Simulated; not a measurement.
Two members of one family (Oligo(thienothiophene), CF3 ends), computed with an electronic-structure code in the gas phase. Binding counts from free atoms in the multiplicity of their measured ground term, without zero-point energy. The structures are stationary points that may keep the symmetry of their start.

First: FC(F)(F)c1cc2sc(-c3cc4sc(-c5cc6sc(C(F)(F)F)cc6s5)cc4s3)cc2s1 (singlet, charge 0, PBE-D4/def2-SVP geometry).

Cartesian coordinates in Å:
```
F -9.9261 1.4230 2.9352
C -9.2376 2.4699 2.4166
F -9.9508 2.9107 1.3506
F -9.2269 3.4530 3.3459
C -7.8394 2.0929 2.0340
C -6.6730 2.5496 2.6227
C -5.5357 1.9579 2.0122
S -3.8136 2.0796 2.2329
C -3.5222 0.9258 0.9233
C -2.1699 0.5701 0.5737
C -0.9791 1.0198 1.1493
C 0.1532 0.4443 0.5266
S 1.8749 0.5696 0.7464
C 2.1692 -0.5720 -0.5742
C 3.5219 -0.9268 -0.9236
C 4.7112 -0.4748 -0.3512
C 5.8445 -1.0602 -0.9696
S 7.5649 -0.9416 -0.7377
C 7.8400 -2.0911 -2.0337
C 9.2379 -2.4690 -2.4164
F 9.2274 -3.4496 -3.3472
F 9.9276 -1.4211 -2.9318
F 9.9501 -2.9126 -1.3511
C 6.6733 -2.5487 -2.6225
C 5.5357 -1.9580 -2.0123
S 3.8142 -2.0808 -2.2334
C 0.9788 -1.0208 -1.1496
C -0.1534 -0.4455 -0.5260
S -1.8752 -0.5705 -0.7466
C -4.7124 0.4741 0.3512
C -5.8442 1.0611 0.9697
S -7.5646 0.9437 0.7371
H -6.6627 3.2729 3.4464
H -0.9488 1.7319 1.9843
H 4.7436 0.2458 0.4763
H 6.6626 -3.2729 -3.4465
H 0.9484 -1.7341 -1.9839
H -4.7438 -0.2456 -0.4773
```

| level | HOMO (eV) | LUMO (eV) | gap (eV) | binding per atom (eV) |
| --- | --- | --- | --- | --- |
| PBE-D4/def2-SVP | -5.01 | -3.16 | 1.85 | 5.55 |
| PBE0-D4/def2-SVP | -5.86 | -2.72 | 3.14 | 5.35 |

Second: FC(F)(F)c1cc2sc(-c3cc4sc(-c5cc6sc(-c7cc8sc(C(F)(F)F)cc8s7)cc6s5)cc4s3)cc2s1 (singlet, charge 0, PBE-D4/def2-SVP geometry).

| atom | x (Å) | y (Å) | z (Å) |
| --- | --- | --- | --- |
| F1 | 7.4540 | -10.0475 | -4.9644 |
| C2 | 7.7277 | -9.6434 | -3.6980 |
| F3 | 9.0182 | -9.2424 | -3.6648 |
| F4 | 7.6117 | -10.7400 | -2.9096 |
| C5 | 6.8205 | -8.5369 | -3.2558 |
| C6 | 7.1978 | -7.2464 | -2.9275 |
| C7 | 6.0683 | -6.4652 | -2.5681 |
| S8 | 5.8151 | -4.8221 | -2.0549 |
| C9 | 4.0698 | -5.0801 | -1.9487 |
| C10 | 3.2012 | -4.0025 | -1.5380 |
| C11 | 1.9047 | -4.0959 | -1.0302 |
| C12 | 1.3633 | -2.8194 | -0.7464 |
| S13 | -0.1439 | -2.2380 | -0.1014 |
| C14 | 0.4007 | -0.5589 | -0.2185 |
| C15 | -0.4626 | 0.5184 | 0.1963 |
| C16 | -0.1486 | 1.8781 | 0.2923 |
| C17 | -1.2547 | 2.6389 | 0.7326 |
| S18 | -1.5368 | 4.3264 | 1.0581 |
| C19 | -3.2098 | 4.0000 | 1.5306 |
| C20 | -4.0599 | 5.0873 | 1.9494 |
| C21 | -3.7269 | 6.4327 | 2.1127 |
| C22 | -4.8428 | 7.1979 | 2.5366 |
| S23 | -5.1030 | 8.8745 | 2.9200 |
| C24 | -6.7857 | 8.5490 | 3.2948 |
| C25 | -7.6918 | 9.6669 | 3.7082 |
| F26 | -7.1835 | 10.3679 | 4.7524 |
| F27 | -7.8936 | 10.5583 | 2.7053 |
| F28 | -8.9018 | 9.1877 | 4.0773 |
| C29 | -7.1390 | 7.2192 | 3.1359 |
| C30 | -6.0271 | 6.4506 | 2.7031 |
| S31 | -5.7611 | 4.7745 | 2.3198 |
| C32 | -3.5250 | 2.6436 | 1.4307 |
| C33 | -2.4219 | 1.8817 | 0.9812 |
| S34 | -2.1405 | 0.1972 | 0.6505 |
| C35 | 1.6973 | -0.4666 | -0.7332 |
| C36 | 2.2347 | -1.7419 | -1.0241 |
| S37 | 3.7418 | -2.3239 | -1.6715 |
| C38 | 3.7105 | -6.3863 | -2.2825 |
| C39 | 4.8451 | -7.1649 | -2.6258 |
| S40 | 5.0926 | -8.8122 | -3.1299 |
| H41 | 8.2393 | -6.9035 | -2.9518 |
| H42 | 1.3968 | -5.0526 | -0.8510 |
| H43 | 0.8453 | 2.2835 | 0.0628 |
| H44 | -2.7181 | 6.8275 | 1.9338 |
| H45 | -8.1508 | 6.8427 | 3.3265 |
| H46 | -4.5140 | 2.2370 | 1.6822 |
| H47 | 2.2152 | 0.4865 | -0.8946 |
| H48 | 2.6712 | -6.7373 | -2.3024 |

Task: Estimate the same table for the second.

Result: 
```csv
level,HOMO (eV),LUMO (eV),gap (eV),binding per atom (eV)
PBE-D4/def2-SVP,-4.82,-3.18,1.64,5.60
PBE0-D4/def2-SVP,-5.62,-2.76,2.86,5.40
```

Time and hardware: 13 timed runs behind this (inputs of 38 to 48 atoms) took 3.8 to 46 s of wall time each (median 11 s), on one NVIDIA H100 GPU, with 2 threads of AMD EPYC 7R13. Among them: PBE-D4/def2-SVP single point (5 runs), 3.8 to 11 s each; PBE0-D4/def2-SVP single point (5 runs), 7 to 17 s each; PBE-D4/def2-SVP relaxation (2 runs), 16 to 46 s each. Launch command: `dft run in.yaml --threads 2 --pin off --events-out ev --progress --plain --max-ram 20480MiB --backend cuda --devices 0, --max-vram 18GiB`. This isn't a like-for-like benchmark. The hosts and some GPUs were shared, so the times are rough. The program was a development build.
